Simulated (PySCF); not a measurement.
An unknown gives this computed stick spectrum. Method: TDDFT CAM-B3LYP/def2-SVPD, vertical, gas phase, core orbitals frozen in the response (PySCF 2.14.0, density-fitted response routines). Geometries: GFN2-xTB, one conformer each.

```tsv
state	E (eV)	λ (nm)	f
S1	6.39	194.1	0.0018
S2	7.14	173.7	0.0058
S3	7.18	172.7	0.015
S4	7.35	168.7	0.0075
S5	7.65	162.0	0.0098
S6	7.71	160.9	0.0095
S7	7.90	157.0	0.021
S8	7.94	156.1	0.012
```

Orbital energies (eV): HOMO-3 -10.74, HOMO-2 -10.47, HOMO-1 -9.45, HOMO -8.44, LUMO 1.15, LUMO+1 1.58, LUMO+2 1.65.

**Question.** Which structure fits? All have the formula C4H10FNSi.
A. `C=C([Si@H](NC)F)C`
B. `C[C@@H]1C[Si@@H](CF)N1`
C. `CN([SiH2]F)C1CC1`
D. `F[C@@H]([SiH3])[C@H]1CCN1`

**Answer.** D. Its S1, at 6.39 eV, is the highest among the candidates; the nearest of the others has S1 at 5.91 eV. S1 is HOMO→LUMO (81%). Löwdin shares by element: HOMO nitrogen 52%, carbon 15% or more, silicon 6% (atoms not listed hold the other 27%); LUMO hydrogen 23% or more, carbon 16% or more, silicon 13% (atoms not listed hold the other 47%). At the same level the other candidates give, for their lowest levels:
- `C[C@@H]1C[Si@@H](CF)N1`: 5.88 eV (f 0.010); 6.44 eV (f 0.007); 7.03 eV (f 0.021); 7.19 eV (f 0.030); 7.30 eV (f 0.029); T1 5.56 eV; HOMO -8.14, LUMO 1.11 eV
- `CN([SiH2]F)C1CC1`: 5.73 eV (f 0.010); 6.31 eV (f 0.005); 6.88 eV (f 0.022); 6.89 eV (f 0.011); 7.05 eV (f 0.013); T1 5.55 eV; HOMO -7.81, LUMO 1.11 eV
- `C=C(C)[Si@@H](F)NC`: 5.91 eV (f 0.003); 6.52 eV (f 0.000); 6.83 eV (f 0.006); 7.00 eV (f 0.286); 7.12 eV (f 0.018); T1 4.29 eV; HOMO -8.40, LUMO 0.73 eV

Conformer computed: `[F:1][C@@H:2]([SiH3:3])[C@H:4]1[CH2:5][CH2:6][NH:7]1`: F1–C2–C4–C5 155°.
Triplets come from the Tamm–Dancoff approximation.

Timing: 4 timed runs behind this (TDDFT CAM-B3LYP/def2-SVPD; inputs of 17 atoms) took 56 s to 2.4 min of wall time each, on one thread of Arm Neoverse V1 or Intel Xeon at 2.5 GHz. The hosts were shared with other jobs, which can slow a run.
